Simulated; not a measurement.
input.yaml

```yaml
crystal:
  periodic: [false, false, false]
  atoms:
    - { symbol: C, position_ang: [-0.264551, -1.635874, 0.001811] }
    - { symbol: C, position_ang: [-0.212976, -0.102937, -0.222143] }
    - { symbol: C, position_ang: [0.596985, 0.338217, -1.499438] }
    - { symbol: F, position_ang: [-1.597768, 0.233225, -0.523379] }
    - { symbol: Si, position_ang: [0.253893, 0.937537, 1.392564] }
    - { symbol: O, position_ang: [-1.227929, 1.73841, 1.440306] }
    - { symbol: F, position_ang: [1.504349, 1.993597, 1.28981] }
    - { symbol: H, position_ang: [-0.485191, -2.161306, -0.94842] }
    - { symbol: H, position_ang: [0.733797, -1.977146, 0.341655] }
    - { symbol: H, position_ang: [-0.977553, -1.881569, 0.843105] }
    - { symbol: H, position_ang: [0.439296, 1.422557, -1.6444] }
    - { symbol: H, position_ang: [0.271467, -0.218608, -2.393437] }
    - { symbol: H, position_ang: [1.669174, 0.191211, -1.359077] }
    - { symbol: H, position_ang: [0.509328, 0.009754, 2.469887] }
    - { symbol: H, position_ang: [-1.679914, 1.378345, 0.597588] }
basis:
  gaussian: { orbitals: STO-3G }
hamiltonian:
  xc: b3lyp
  dispersion: d4
md:
  timestep: 0.5
  n_steps: 250
  ensemble: nvt_langevin
  temperature: 500.0
  initial_velocities: maxwell_boltzmann
  seed: 254461
  friction: 0.01
  masses: [{ species: H, mass: 10.0 }]
```

Launched with:

```bash
$ dft run input.yaml --threads 1 --pin off --max-ram 2048MiB --backend cpu --events-out ev --progress --plain --runs-dir out
```

Hardware: 1 thread of Arm Neoverse V1, on a shared host.

**Question.** Roughly how long does this run take, and how much memory?

**Answer.** 17 min, with a peak of 0.13 GiB, for 251 ionic steps.
